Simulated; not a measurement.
Reactions of `[Cl][Ga]([Cl])[SeH]`.

Program: an electronic-structure code. Geometries: PBE0-D4/def2-TZVP. ΔE: electronic, gas phase. CCSD(T)/CBS is the MP2 limit (def2-TZVPP, def2-QZVPP) plus CCSD(T) − MP2 in def2-TZVPP, frozen cores. This one scheme is used for every species. DFT in def2-TZVPP. def2 core potentials past Kr. For Br, Ga, I, Se, Zr outer-core shells are correlated without core-valence functions, which leaves a few kJ/mol of doubt a bond. Scalar relativity is left out up to krypton. One conformer a species, not always the lowest.

```json
{"reaction": "`[Cl][Ga]([Cl])[SeH]` + `C=[CH][Ga]([F])[F]` → `[F][Ga]([F])[SeH]` + `C=[CH][Ga]([Cl])[Cl]`", "CCSD(T)/CBS(def2) (kJ/mol)": "4"}
{"reaction": "`[Cl][Ga]([Cl])[SeH]` + H–F → `[F][Ga]([Cl])[Cl]` + H₂Se", "CCSD(T)/CBS(def2) (kJ/mol)": "40"}
{"reaction": "`[Cl][Ga]([Cl])[SeH]` + HI → `[Cl][Ga]([Cl])[I]` + H₂Se", "CCSD(T)/CBS(def2) (kJ/mol)": "-20"}
{"reaction": "`[Cl][Ga]([Cl])[SeH]` + `[F][Zr]([F])([F])[Br]` → `[F][Zr]([F])([F])[SeH]` + `[Cl][Ga]([Cl])[Br]`", "CCSD(T)/CBS(def2) (kJ/mol)": "?"}
```

Fill in the missing values. (Estimate.)

The program gave: `[Cl][Ga]([Cl])[SeH]` + `[F][Zr]([F])([F])[Br]` → `[F][Zr]([F])([F])[SeH]` + `[Cl][Ga]([Cl])[Br]`: +50.4 kJ/mol.

Largest T1 diagnostic: 0.016, for `[F][Zr]([F])([F])[SeH]`.

Wall-clock times of runs on species here (2 to 8 atoms): PBE0-D4/def2-TZVPP single point (12 runs), 0.15 to 8 s each; PBE0-D4/def2-TZVP vibrational analysis (12 runs), 1.2 s to 3.5 min each. They ran on 2 to 4 threads of various AMD EPYC, Arm Neoverse and Intel Xeon processors (where recorded). Some hosts were shared, and the program was a development build.
